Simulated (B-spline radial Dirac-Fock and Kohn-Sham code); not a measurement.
Scattering functions of Re²⁺

System: rhenium as Re²⁺, [Xe] 4f14 5d5, inside a Watson sphere of charge -2 and radius 1.8 Å (a model of the Madelung potential; inside it an electron's potential energy is raised by 16.0 eV).

Level of theory: Dirac-Fock densities; a B-spline atomic structure program. f₀ is the Fourier transform of the spherical electron density, S the Waller-Hartree incoherent function, and s = sin θ/λ.

```csv
s (Å⁻¹),f₀,S
0,73.000,0.000
0.05,72.230,0.858
0.1,70.104,2.979
0.15,67.056,5.550
0.2,63.541,8.098
0.25,59.901,10.524
0.3,56.348,12.858
0.35,52.992,15.117
0.4,49.874,17.295
0.45,47.000,19.371
0.5,44.354,21.323
0.6,39.649,24.821
0.7,35.577,27.824
0.8,32.008,30.470
0.9,28.877,32.879
1,26.155,35.113
1.1,23.821,37.202
1.2,21.853,39.166
1.4,18.858,42.780
1.6,16.798,46.015
1.8,15.292,48.854
2,14.057,51.282
2.5,11.320,55.818
3,8.911,58.920
3.5,7.102,61.239
4,5.927,63.069
5,4.713,65.763
6,3.966,67.611
```

f₀ starts at the number of electrons, 73, and has fallen to half at s ≈ 0.68 Å⁻¹. The sum of ⟨r²⟩ over the electrons is 42.74 bohr².

Values without a named source are computed, but for edge energies of neutral atoms, which are taken from tables.
